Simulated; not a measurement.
The radium ion Ra+, 87 electrons, occupied as [Rn] 7p1 (not the ground configuration). Method: scalar-relativistic Kohn-Sham, PBE, spin-polarised, spherical densities, finite nucleus; open shells are filled with parallel spins first; Fermi nuclear charge, rms radius 5.7211 fm; computed with a radial shooting solver on a logarithmic mesh with Libxc functionals.

Unscreened Slater integrals over Kohn-Sham orbitals (hartree). They are taken over the spin-up orbitals.

F0(7p,7p): 0.16101
F2(7p,7p): 0.090571
F0(7p,6p): 0.20045
F2(7p,6p): 0.047756
G0(7p,6p): 0.0084296
G2(7p,6p): 0.011637
F0(7p,6s): 0.20403
G1(7p,6s): 0.015231
F0(7p,5d): 0.20966
F2(7p,5d): 0.022222
G1(7p,5d): 0.0048865
G3(7p,5d): 0.0048407
F0(6p,6p): 0.43480
F2(6p,6p): 0.23773
F0(6p,6s): 0.47604
G1(6p,6s): 0.29721
F0(6p,5d): 0.53208
F2(6p,5d): 0.17444
G1(6p,5d): 0.055512
G3(6p,5d): 0.051334
F0(6s,6s): 0.53786
F0(6s,5d): 0.63435
G2(6s,5d): 0.11555
F0(5d,5d): 0.90383
F2(5d,5d): 0.47877
F4(5d,5d): 0.32449

Derived for the open shells (J is the average intra-shell exchange parameter used in DFT+U). 7p: J = F2/5 = 0.01811 hartree.

The calculation behind this took 0.67 s on one thread (processor not recorded).
